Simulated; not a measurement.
The numbers below are computed, except where a source is named.
Neutral moscovium, configuration [Rn] 5f14 6d10 7s2 7p3 (a chosen configuration; the ground configuration is not known). Level of theory: Dirac Kohn-Sham, LDA (Slater exchange, Perdew-Wang correlation), spin-unpolarised, spherical densities, finite nucleus; open shells are shared between the two j in proportion to 2j + 1; Fermi nuclear charge, rms radius 6.1 fm (estimated from 0.836 A^(1/3) + 0.57 fm) (a radial shooting solver on a logarithmic mesh with Libxc functionals).

Normalised radial functions P(r) = r R(r) (large component), r in bohr:

| r | 6p3/2 | 7s1/2 |
|---|---|---|
| 0.0009797 | 0.0036 | 0.0662 |
| 0.00136 | 0.0063 | 0.0743 |
| 0.001888 | 0.0111 | 0.0808 |
| 0.0026 | 0.0190 | 0.0835 |
| 0.003609 | 0.0324 | 0.0800 |
| 0.004971 | 0.0533 | 0.0669 |
| 0.0069 | 0.0857 | 0.0401 |
| 0.009502 | 0.1298 | -0.0006 |
| 0.01319 | 0.1847 | -0.0530 |
| 0.01831 | 0.2344 | -0.1007 |
| 0.02522 | 0.2449 | -0.1143 |
| 0.03501 | 0.1682 | -0.0628 |
| 0.04821 | -0.0192 | 0.0507 |
| 0.06692 | -0.2552 | 0.1534 |
| 0.09216 | -0.3191 | 0.1097 |
| 0.1279 | -0.0238 | -0.1010 |
| 0.1776 | 0.3997 | -0.2122 |
| 0.2446 | 0.3110 | 0.0245 |
| 0.3395 | -0.3664 | 0.2944 |
| 0.4676 | -0.6031 | 0.0474 |
| 0.6491 | 0.1896 | -0.4024 |
| 0.8939 | 1.0313 | -0.2431 |
| 1.241 | 1.0291 | 0.4274 |
| 1.723 | 0.5068 | 0.8224 |
| 2.372 | 0.1389 | 0.6800 |
| 3.293 | 0.0184 | 0.3286 |
| 4.535 | 0.0011 | 0.0969 |
| 6.295 | 0.0000 | 0.0147 |
| 8.669 | 0.0000 | 0.0010 |
| 12.03 | 0.0000 | 0.0000 |

6p3/2: eigenvalue -74.309 eV, 4 radial nodes at r = 0.0469, 0.130, 0.288, 0.612 bohr, <r> = 1.14 bohr, 90 % of the charge inside 1.61 bohr. 7s1/2: eigenvalue -18.293 eV, 6 radial nodes at r = 0.00946, 0.0423, 0.111, 0.239, 0.482, 1.02 bohr, <r> = 2.07 bohr, 90 % of the charge inside 2.99 bohr.

The run behind this took 0.21 s of wall time on one thread (processor not recorded).
